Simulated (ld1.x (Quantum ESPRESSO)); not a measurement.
**Pseudopotential generation for zirconium: TM, PW91, scalar-relativistic.**

Zr (Z = 40), norm-conserving Troullier–Martins (Kleinman–Bylander form), made with ld1.x (Quantum ESPRESSO) 7.5 (PW91, scalar-relativistic). Core [Kr], reference 4d2 5s1.5 5p0 (charge +0.5). Waves: 5s (bound): rc 2.55 bohr; 5p (bound, empty): rc 3.55 bohr; 4d (bound): rc 2.25 bohr. Local part: the d channel. Core correction: a·sin(br)/r model core inside 1.05 bohr.

All-electron outer shells of the reference configuration (PW91, scalar-relativistic, ld1.x):

```csv
shell,level (eV),outermost node (bohr),outermost maximum (bohr)
4p,-35.70,0.56,1.17
5s,-7.16,1.46,3.08
4d,-6.71,0.58,1.59
5p,-3.82,1.69,3.90
```

Question: Does the generator finish with these settings?

Answer: Yes, a potential is produced and its reference levels are reproduced.

Question: Estimate the cutoffs (Ry, on a coarse ladder) from which the occupation-weighted sum of valence levels, in a spherical-Bessel basis at the reference potential, stays within 10 and 1 mRy of its value at 400 Ry.

Answer: 25 Ry and 35 Ry.

Question: Does the potential have ghost states?

Answer: Ghost states, extra bound levels that the all-electron valence spectrum of the same l lacks: s at -50.2 eV, p at -15.1 eV. A true bound ghost makes a file unfit for plane-wave use.

Question: Which valence shell sets the plane-wave cutoff?

Answer: 4d: its level needs 30 Ry to come within 1 mRy, against 12 Ry for 5s.

Question: Tests: 4d2 5s2 5p0; 4d2 5s1 5p0; 4d2 5s0 5p0; 4d1 5s2 5p0; 4d2 5s1 5p1; 4d3 5s0 5p0; 4d2.5 5s1.5 5p0. Which has the largest error in its energy relative to the reference configuration, and how large is it?

Answer: 4d1 5s2 5p0, with -118 meV (all-electron minus pseudo) on +4.81 eV.

The calculation behind this took 1.9 s (wall time) on one thread (processor not recorded).
